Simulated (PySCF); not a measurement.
**Astatine: highly charged ions in a basis for the neutral atom**

At¹⁶⁺ [Xe] 4f14 5d1, At¹⁷⁺ [Xe] 4f14. Calculation: PySCF 2.14, in cc-pVTZ-PP with ECP60MDF (5s4p3d1f, 39 functions); scalar relativity through the core potential. No spin-orbit coupling, so a gap to NIST mixes the basis error with missing relativistic terms.

Changed run: basis of the neutral atom used for a highly charged ion. This setting is unsound on purpose.

```json
{"species": "At¹⁶⁺", "method": "UHF", "sound run (hartree)": "not run", "changed run (hartree)": "-178.41915", "converged": "yes"}
{"species": "At¹⁶⁺", "method": "M06-2X", "sound run (hartree)": "not run", "changed run (hartree)": "-178.74973", "converged": "yes"}
{"species": "At¹⁶⁺", "method": "BP86", "sound run (hartree)": "not run", "changed run (hartree)": "-178.99208", "converged": "yes"}
{"species": "At¹⁷⁺", "method": "UHF", "sound run (hartree)": "not run", "changed run (hartree)": "-166.25734", "converged": "yes"}
{"species": "At¹⁷⁺", "method": "M06-2X", "sound run (hartree)": "not run", "changed run (hartree)": "-166.54933", "converged": "yes"}
{"species": "At¹⁷⁺", "method": "BP86", "sound run (hartree)": "not run", "changed run (hartree)": "-166.78277", "converged": "yes"}
```

Ionisation energy of At¹⁶⁺:

```tsv
method	changed run (eV)	NIST (eV)
UHF	330.94	335 ± 3
M06-2X	331.99	335 ± 3
BP86	332.23	335 ± 3
```

The contracted functions were made for the neutral atom and can be too rigid for a highly charged ion.

Timing: 16 of the runs behind this (PySCF) took 0.03 to 2.2 s of wall time each (median 0.62 s), on one thread of Arm Neoverse N1. The hosts were shared, so the times are rough. Work shared with other runs, such as the integrals, isn't counted.
